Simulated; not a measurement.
Computed with an electronic-structure code on PBE0-D4/def2-TZVP structures; ΔE is electronic, products minus reactants. CBS: MP2 limit from def2 TZ/QZ plus the TZ coupled-cluster correction, frozen cores. Functionals use def2-TZVPP. B3LYP here is the variant with VWN-RPA as its local correlation; programs differ in this. For Ga outer-core shells are correlated without core-valence functions, which leaves a few kJ/mol of doubt a bond. Scalar relativity is left out up to krypton. Each species was taken in one conformer, which may not be the lowest.

Reaction (substitution at a C–Si bond): `C[SiH](C)[AlH][OH]` + `[NH2][Ga]([NH2])[OH]` → `C[O][Ga]([NH2])[NH2]` + `C[SiH2][AlH][OH]`

(1) Is it downhill or uphill in electronic energy at CCSD(T)/CBS, and by how much? (An estimate is asked.)

(2) What do these levels give: PBE0-D4, B3LYP-D4, r2SCAN0-D4, BLYP, CCSD/def2-SVP, MP2/CBS(def2)? (Estimate.)

Largest T1 diagnostic among the species: 0.013.

Answers

(1) Computed: Uphill: ΔE = +23.6 kcal/mol.

(2) The calculation gave: PBE0-D4 22.8, B3LYP-D4 21.3, r2SCAN0-D4 23.1, BLYP 20.5, CCSD/def2-SVP 17.6, MP2/CBS(def2) 25.6 kcal/mol.

At CCSD(T), def2-SVP lies −6.0 kcal/mol from the extrapolated value and def2-TZVPP −1.1 kcal/mol. In def2-TZVPP, CCSD(T) changes the Hartree–Fock value by +3.2 kcal/mol (the triples alone add +0.3 kcal/mol) and MP2 changes it by +5.2 kcal/mol. Leaving LDA and LC-ωPBE aside and taking each functional with its dispersion term where it has one, the values, not all of them listed here, spread over 2.7 kcal/mol, from BLYP-D4 to PBE-QIDH.

Wall times of runs on species here (9 to 14 atoms): BLYP-D4/def2-TZVPP single point (4 runs), 1.4 to 9.6 s each; r2SCAN0-D4/def2-TZVPP single point (4 runs), 3.2 to 17 s each; B3LYP-D4/def2-TZVPP single point (4 runs), 2.8 to 18 s each; CCSD(T)/def2-TZVPP single point (4 runs), 84 s to 7.4 min each. They ran on 2 to 4 threads of various Arm Neoverse and Intel Xeon processors. The hosts were shared, so the times are rough. The program was a development build.
